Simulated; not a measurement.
A set of 12 reactions (redistribution), with CCSD(T)/CBS values in kJ/mol:

```csv
reaction,ΔE
`BC[SiH](C)Cl` + `CO[SiH2]CF` → `CO[SiH](C)Cl` + `BC[SiH2]CF`,-11.3
`[SiH3][SiH2][GeH2][GeH2][SiH2][GeH3]` + `N[CH2][GeH2][SiH3]` → `[SiH3][SiH2][GeH2][GeH2][GeH2][SiH3]` + `NC[SiH2][GeH3]`,-20.9
`N=[C](N)[GeH3]` + `O[SiH2]C#C[SiH3]` → `O[SiH2]C#[C][GeH3]` + `N=C(N)[SiH3]`,10.5
`CNBCN` + `BF` → `NCBF` + `BNC`,-18.6
`C[N](C)[In]([CH3])[Br]` + `O[SiH2]O` → `[CH3][InH][Br]` + `CN(C)[SiH](O)O`,-49.7
`OC[SiH2]F` + `O[SiH2][S][GeH3]` → `O[SiH2]S[SiH2]F` + `O[CH2][GeH3]`,-10.4
`[SiH3][SiH2][GeH2][GeH2][SiH2][GeH3]` + `F[SiH2][SiH3]` → `F[SiH2][GeH3]` + `[SiH3][SiH2][GeH2][GeH2][SiH2][SiH3]`,0.1
`COB(N)O[SiH3]` + `CC[SiH](O)F` → `O[SiH](F)C[SiH3]` + `COB(N)OC`,131.1
`[CH3][Sn]([OH])([F])[Cl]` + `[F][Ti]([F])([Cl])[SeH]` → `[CH3][Sn]([F])([F])[Cl]` + `[OH][Ti]([F])([Cl])[SeH]`,3.3
`[NH2][SnH2][SiH2]O` + `FB(F)Br` → `[NH2][SnH2][Br]` + `O[SiH2]B(F)F`,6.5
`[CH3][AlH][Se]C` + `N#C[SiH](F)Cl` → `[CH3][AlH][C]#N` + `C[Se][SiH](F)Cl`,10.6
`BB(C)C` + `[F][Sc]([Cl])[Cl]` → `BB(C)Cl` + `[CH3][Sc]([F])[Cl]`,131.5
```

Isolated molecules relaxed with PBE0-D4/def2-TZVP; ΔE leaves out vibrations. CCSD(T)/CBS adds triple-zeta CCSD(T) − MP2 to the extrapolated MP2 energy (def2 sets, frozen cores). This one scheme is used for every species. DFT in def2-TZVPP. def2 core potentials past Kr. For Br, Ge, In, Sc, Se, Sn, Ti outer-core shells are correlated without core-valence functions, which leaves a few kJ/mol of doubt a bond. Scalar relativity is left out up to krypton. Each species was taken in one conformer, which may not be the lowest.

Give the mean, mean absolute and largest difference (level minus CCSD(T)/CBS, kJ/mol) for: PBE-D4, PBE0-D4, ωB97X-V, ωB97M-V, B2PLYP, PBE, PBE0, HF/def2-TZVPP, MP2/def2-TZVPP, SCS-MP2/def2-TZVPP, CCSD/def2-TZVPP, HF/def2-QZVPP, SCS-MP2/def2-QZVPP, CCSD/CBS(def2). (Best estimate.)

The calculation gave: 
```csv
level,mean,mean absolute,largest
PBE-D4,0.1,5.0,14.9
PBE0-D4,-0.8,4.2,-15.7
ωB97X-V,-1.4,3.5,-13.7
ωB97M-V,-1.6,3.6,-17.9
B2PLYP,0.6,2.2,6.8
PBE,-0.1,4.8,-14.1
PBE0,-1.1,4.1,-14.7
HF/def2-TZVPP,-2.5,8.8,-36.9
MP2/def2-TZVPP,2.4,2.6,10.9
SCS-MP2/def2-TZVPP,1.8,2.2,4.0
CCSD/def2-TZVPP,0.5,2.5,-9.2
HF/def2-QZVPP,-2.7,9.1,-38.9
SCS-MP2/def2-QZVPP,1.0,1.7,5.4
CCSD/CBS(def2),-0.7,1.3,-5.9
```

The largest T1 diagnostic in the set is 0.024, for `[F][Ti]([F])([Cl])[SeH]` (customary mark 0.02).

CCSD(T)/CBS is a level of theory with its own doubt, and the functionals carry their triple-zeta basis error, so these figures describe this set and don't rank the functionals.

Wall times of runs on species here (4 to 20 atoms): PBE-D4/def2-TZVPP single point (47 runs), 0.4 to 5.5 s each on 2 to 8 threads, plus one NVIDIA H100 GPU for 6 of the runs; B97M-V/def2-TZVPP single point (35 runs), 1.1 to 19 s each on 2 to 8 threads, plus one NVIDIA H100 GPU for 4 of the runs; MP2/def2-QZVPP single point (45 runs), 2.4 to 50 s each on 2 to 8 threads, plus one NVIDIA H100 GPU for 8 of the runs; PBE0-D4/def2-TZVP vibrational analysis (30 runs), 2.1 s to 5.1 min each on 2 to 8 threads. They ran on various AMD EPYC, Arm Neoverse and Intel Xeon processors (where recorded). Some hosts and some GPUs were shared, so the times are rough. The program was a development build.
